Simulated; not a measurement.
`CCC` + `[OH][GeH]` → `C[CH2][Ge][OH]` + CH₄  (formal exchange of groups at a C–C bond)

Calculated with an electronic-structure code (gas phase, PBE0-D4/def2-TZVP geometries, no zero-point term in ΔE). CBS: MP2 limit from def2 TZ/QZ plus the TZ coupled-cluster correction, frozen cores. This one scheme is used for every species. Functionals use def2-TZVPP. B3LYP here is the variant with VWN-RPA as its local correlation; programs differ in this. HSE06 is defined as in plane-wave codes. For Ge outer-core shells are correlated without core-valence functions, which leaves a few kJ/mol of doubt a bond. Scalar relativity is left out up to krypton. Each species was taken in one conformer, which may not be the lowest.

`CCC`:

Z-matrix (Å, degrees):
```
C
C 1 1.519
H 1 1.094 2 111.1
H 1 1.094 2 111.1 3 119.5
H 1 1.093 2 111.7 3 -120.3
C 2 1.519 1 112.7 3 -59.7
H 2 1.095 1 109.5 3 178.2
H 2 1.095 1 109.5 3 62.4
H 6 1.094 2 111.0 1 59.7
H 6 1.093 2 111.7 1 -180.0
H 6 1.094 2 111.1 1 -59.7
```

`[OH][GeH]`:

Z-matrix (Å, degrees):
```
O
Ge 1 1.791
H 1 0.961 2 111.5
H 2 1.599 1 92.3 3 180.0
```

`C[CH2][Ge][OH]`:

Z-matrix (Å, degrees):
```
C
C 1 1.519
H 1 1.095 2 111.8
H 1 1.094 2 112.3 3 119.7
H 1 1.095 2 111.7 3 -120.7
Ge 2 2.014 1 118.5 3 60.4
H 2 1.099 1 111.0 3 -61.7
H 2 1.099 1 111.0 3 -177.6
O 6 1.789 2 99.7 1 -0.3
H 9 0.963 6 114.7 2 -0.0
```

CH₄:

```xyz
5

C     0.000    0.000    0.000
H     0.606   -0.673    0.605
H     0.561    0.912   -0.202
H    -0.915    0.248    0.538
H    -0.253   -0.487   -0.942
```

| level | ΔE (kcal/mol) | difference from CCSD(T)/CBS |
| --- | --- | --- |
| LDA (SPW92) | -10.0 | 0.2 |
| PBE-D4 | -10.2 | 0.0 |
| revPBE-D4 | -9.9 | 0.3 |
| BLYP-D4 | -10.3 | -0.1 |
| r2SCAN-D4 | -10.1 | 0.1 |
| B97M-V | -8.1 | 2.1 |
| PBE0-D4 | -9.4 | 0.8 |
| B3LYP-D4 | -9.7 | 0.5 |
| r2SCANh-D4 | -9.9 | 0.3 |
| r2SCAN0-D4 | -9.5 | 0.7 |
| CAM-B3LYP-D4 | -8.8 | 1.4 |
| ωB97X-V | -8.5 | 1.7 |
| ωB97M-V | -9.2 | 1.0 |
| B2PLYP | -9.1 | 1.1 |
| PBE-QIDH | -9.2 | 1.0 |
| PBE | -9.4 | 0.8 |
| revPBE | -8.9 | 1.3 |
| BLYP | -8.8 | 1.4 |
| r2SCAN | -10.0 | 0.2 |
| PBE0 | -8.7 | 1.5 |
| B3LYP | -8.4 | 1.8 |
| r2SCAN0 | -9.3 | 0.9 |
| HSE06 | -8.7 | 1.5 |
| BHLYP | -7.6 | 2.6 |
| CAM-B3LYP | -8.1 | 2.1 |
| LC-ωPBE | -8.4 | 1.8 |
| RPA@PBE/def2-TZVPP | -7.8 | 2.4 |
| HF/def2-SVP | -4.6 | 5.6 |
| MP2/def2-SVP | -7.0 | 3.2 |
| CCSD/def2-SVP | -5.3 | 4.9 |
| CCSD(T)/def2-SVP | -5.7 | 4.5 |
| HF/def2-TZVPP | -5.3 | 4.9 |
| MP2/def2-TZVPP | -10.6 | -0.4 |
| SCS-MP2/def2-TZVPP | -9.1 | 1.1 |
| CCSD/def2-TZVPP | -8.6 | 1.6 |
| CCSD(T)/def2-TZVPP | -9.4 | 0.8 |
| HF/def2-QZVPP | -5.1 | 5.1 |
| MP2/def2-QZVPP | -11.0 | -0.8 |
| HF/CBS(def2) | -5.1 | 5.1 |
| CCSD/CBS(def2) | -9.5 | 0.7 |
| CCSD(T)/CBS | -10.2 | 0 |

Largest T1 diagnostic among the species: 0.016.

Leaving LDA and LC-ωPBE aside and taking each functional with its dispersion term where it has one, the values spread over 2.2 kcal/mol, from BLYP-D4 to B97M-V. At CCSD(T), def2-SVP lies +4.5 kcal/mol from the extrapolated value and def2-TZVPP +0.8 kcal/mol.

CCSD(T)/CBS has its own doubt, a few kJ/mol and more with outer-core shells, so smaller differences from it don't rank the levels.

Wall-clock times of runs on species here (4 to 11 atoms): BLYP-D4/def2-TZVPP single point (4 runs), 0.25 to 2 s each; PBE0-D4/def2-TZVPP single point (4 runs), 0.25 to 2.3 s each; B3LYP-D4/def2-TZVPP single point (4 runs), 0.4 to 3.8 s each; B97M-V/def2-TZVPP single point (4 runs), 1 to 9 s each; wB97M-V/def2-TZVPP single point (4 runs), 0.9 to 11 s each; PBE0-D4/def2-TZVP vibrational analysis (4 runs), 1.7 s to 1.7 min each. They ran on 2 to 4 threads of AMD EPYC 7R13 or Intel Xeon 6975P-C (where recorded). Some hosts were shared with other jobs. The program was a development build.
